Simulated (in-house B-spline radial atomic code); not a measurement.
## Ionising Bk III (Bk2+) with different functionals

Computed with a radial B-spline atomic code at the basis-set limit: scalar-relativistic (spin-free X2C) Hamiltonian, Fermi nucleus of rms radius 5.81532 fm, spin-polarised at highest spin, spherical fractional occupations for the functionals, the average over the highest-spin determinants for Hartree-Fock. The ionisation energy is the difference of two self-consistent energies, [Rn] 5f9 → [Rn] 5f8, without Breit or QED terms; ε is the level of the shell that loses the electron (its least bound occupied spin orbital). There is no spin-orbit coupling in this Hamiltonian.

Hybrids are left out here: with spherical fractional occupations of an open shell their exact exchange keeps a self-interaction that integer-occupation calculations don't have.

```tsv
method	rung	ΔSCF (eV)	-ε(5f) (eV)
Hartree-Fock	Hartree-Fock	18.20	21.06
LDA VWN5	LDA	22.93	16.22
LDA PW92	LDA	22.92	16.21
LDA exchange-only	LDA	21.05	14.45
PBE	GGA	22.52	15.84
PBEsol	GGA	22.59	15.89
BLYP	GGA	22.39	15.73
RPBE	GGA	22.44	15.76
PW91	GGA	22.62	15.93
BP86	GGA	22.66	15.96
AM05	GGA	22.62	15.91
OLYP	GGA	22.63	15.90
TPSS	meta-GGA	22.19	15.53
SCAN	meta-GGA	22.13	15.57
r2SCAN	meta-GGA	21.61	15.00
revTPSS	meta-GGA	22.21	15.53
```

Task: How do they compare with the NIST value?

Result: NIST lists 21.6 eV ± 0.4 (semi-empirical, ground level to ground level). Errors run from -3.40 to +1.33 eV; r2SCAN is closest (+0.01 eV), but part of that can be cancellation, since the calculations leave out spin-orbit coupling, Breit-QED terms, multiplet and fine-structure energies. Hartree-Fock also lacks correlation.

Run times: 16 timed runs behind this needed 0.48 to 0.93 s of wall time each (median 0.55 s), on one thread (processor not recorded).
